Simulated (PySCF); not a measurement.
Cost of excited-state runs on SMILES C1=CC=CC=C[CH+]1, [C$_{7}$H$_{7}$]+, charge +1

Mapped SMILES: `[cH:1]1[cH:2][cH:3][cH:4][cH+:5][cH:6][cH:7]1`. Hydrogens are named by the atom that carries them.

PySCF with density fitting, on 1 thread of an Arm Neoverse V1, shared host. Command: `OMP_NUM_THREADS=1 python excited_run.py task.json out`

Problem. How long does each of these runs take, and how much memory?
- first hyperpolarisability, CAM-B3LYP/def2-TZVPD; usual settings
- excited states, CAM-B3LYP/def2-TZVPD; Tamm-Dancoff; spin-orbit couplings; 6 states; 5 triplets; quadratic response for 4 states; IEF-PCM dimethylsulfoxide
- excited states, CAM-B3LYP/def2-TZVPD; Tamm-Dancoff; spin-orbit couplings; 6 states; 5 triplets; quadratic response for 4 states
- excited states, CAM-B3LYP/def2-TZVPD; two-photon moments; 8 states; quadratic response for 6 states; 0 triplets

Solution. 
| run | level | basis functions | wall time | peak memory (GiB) |
| --- | --- | --- | --- | --- |
| first hyperpolarisability | CAM-B3LYP/def2-TZVPD | 322 | 60 s | 1.2 |
| excited states | CAM-B3LYP/def2-TZVPD | 322 | 62 s | 1.3 |
| excited states | CAM-B3LYP/def2-TZVPD | 322 | 62 s | 1.2 |
| excited states | CAM-B3LYP/def2-TZVPD | 322 | 79 s | 1.2 |

Times from a shared host are rough.
